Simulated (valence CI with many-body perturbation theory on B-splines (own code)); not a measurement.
**Hyperfine factors and g values of Bh73+**

Computed by valence CI with perturbative core correlation (CI+MBPT): six valence electrons over a frozen Dirac-Fock core [Ar] 3d10, radial functions for each j: 9 s, 9 p, 8 d, 6 f, 3 g, 1 h, with the one-electron correlation potential Σ1 (screened to all orders), the two-electron term Σ2, the three-electron term Σ3, Breit, model QED; selected single and double excitations, second order for the rest, scaled by the run's own slope (own B-spline code, finite nucleus).

No measured spectrum was set against this ion. As an estimate, large intervals hold to a few tenths of a per cent, small ones and those within an open d or f shell to about a per cent. Among the levels kept, up to 720 cm⁻¹ of a level comes from second order outside the variational space, and about a tenth of that is noise between levels of different J, which matters for small intervals.

A/g_I is the dipole constant over the nuclear g factor μ/I (μ in nuclear magnetons, uniformly magnetised nucleus), B/Q the quadrupole constant per barn. Both hold the static response of the core; the bare values leave it out. Large factors of s and p1/2 electrons are usually good to 5 to 10 %; those of open d and f shells near neutrality can be off by tens of per cent, and small factors of p3/2, d and f electrons come from cancelling terms and can be off by a factor of two or in sign, in half-filled shells by more. B is blank for J = 1/2, where it vanishes, and for nearly pure S terms. Energies count from the lowest level. Levels with J = 0 are left out.

Levels are named by their leading jj configuration (3d3/2^4 stands for four electrons in 3d with j = 3/2), which in mixed levels can hold well under half, so a name can repeat and another be missing. Letters in brackets count levels of one name in rising energy.

```csv
Level,E (× 10³ cm⁻¹),g,A/g_I (MHz),A/g_I bare,B/Q (MHz/b),B/Q bare
(4s^2 4p1/2^2 4p3/2^2) J=2,0.00,1.324,246000,236000,22500,22000
(4s^2 4p1/2^2 4p3/2 4d3/2) J=2,2245.4,1.045,189000,184000,-6050,-5880
(4s^2 4p1/2^2 4p3/2 4d3/2) J=1,2300.6,1.079,184000,180000,-267000,-261000
(4s^2 4p1/2^2 4p3/2 4d3/2) J=3,2302.9,1.068,187000,183000,656000,643000
(4s^2 4p1/2^2 4p3/2 4d5/2) J=4,3347.6,1.242,120000,117000,648000,634000
(4s^2 4p1/2^2 4p3/2 4d5/2) J=2,3415.2,1.216,66400,66200,-376000,-367000
(4s^2 4p1/2^2 4p3/2 4d5/2) J=3,3547.3,1.215,105000,103000,-57800,-56300
(4s^2 4p1/2^2 4p3/2 4d5/2) J=1,3602.9,1.067,-105000,-96400,81600,79900
(4s^2 4p1/2^2 4d3/2^2) J=2,4535.9,0.772,131000,132000,1210,1170
(4s^2 4p1/2^2 4d3/2 4d5/2) J=3,5680.6,1.066,72400,73100,10200,9600
(4s^2 4p1/2^2 4d3/2 4d5/2) J=4,5704.9,1.034,84700,85000,274000,268000
(4s^2 4p1/2^2 4d3/2 4d5/2) J=2,5735.9,1.126,111000,110000,-100000,-98900
(4s^2 4p1/2 4p3/2^3) J=1,5764.6,1.473,-1160000,-1140000,-282000,-276000
(4s^2 4p1/2^2 4d3/2 4d5/2) J=1,5778.8,1.497,-16100,-15600,34100,33500
(4s^2 4p1/2 4p3/2^3) J=2,5804.1,1.130,1400000,1360000,-534000,-523000
(4s^2 4p1/2^2 4p3/2 4f5/2) J=3,5901.9,0.983,85500,85100,-118000,-117000
(4s^2 4p1/2^2 4p3/2 4f5/2) J=2,5966.2,0.945,265000,261000,-401000,-393000
(4s^2 4p1/2^2 4p3/2 4f5/2) J=1,5971.0,0.498,-160000,-146000,55500,53500
(4s^2 4p1/2^2 4p3/2 4f5/2) J=4,6023.7,1.063,101000,100000,432000,421000
(4s^2 4p1/2^2 4p3/2 4f7/2) J=5,6280.4,1.191,83700,81900,570000,552000
(4s^2 4p1/2^2 4p3/2 4f7/2) J=3,6283.9,1.143,15500,17300,-451000,-444000
(4s^2 4p1/2^2 4p3/2 4f7/2) J=4,6298.1,1.151,62400,61700,-140000,-140000
(4s^2 4p1/2^2 4p3/2 4f7/2) J=2,6389.2,1.042,-95800,-88600,160000,153000
(4s^2 4p1/2^2 4d5/2^2) J=4,6936.9,1.176,48700,49300,71300,69700
(4s^2 4p1/2^2 4d5/2^2) J=2,6967.9,1.187,44700,45500,-44900,-44000
(4s 4p1/2^2 4p3/2^3) J=2,7416.8,1.480,3680000,3580000,-558000,-546000
(4s 4p1/2^2 4p3/2^3) J=1,7583.6,1.172,-3000000,-2930000,-249000,-243000
(4s^2 4p1/2 4p3/2^2 4d3/2) J=2 [a],7947.9,1.024,847000,827000,-276000,-270000
(4s^2 4p1/2 4p3/2^2 4d3/2) J=1 [a],7953.0,1.018,659000,643000,-65500,-64500
(4s^2 4p1/2 4p3/2^2 4d3/2) J=3 [a],7999.4,1.053,775000,756000,26600,26500
(4s^2 4p1/2 4p3/2^2 4d3/2) J=4,8027.9,0.995,739000,722000,102000,101000
(4s^2 4p1/2^2 4d3/2 4f5/2) J=4,8115.3,0.867,243000,240000,129000,125000
(4s^2 4p1/2 4p3/2^2 4d3/2) J=2 [b],8129.3,0.796,1390000,1360000,342000,336000
(4s^2 4p1/2^2 4d3/2 4f5/2) J=2,8139.4,0.843,58300,60400,-79400,-79200
(4s^2 4p1/2 4p3/2^2 4d3/2) J=3 [b],8213.7,1.014,-142000,-137000,22900,22000
```

Run time: the run behind this needed 13 min of wall time on one thread of Intel Xeon at 2.3 GHz. The host was shared with other jobs, which can slow a run.
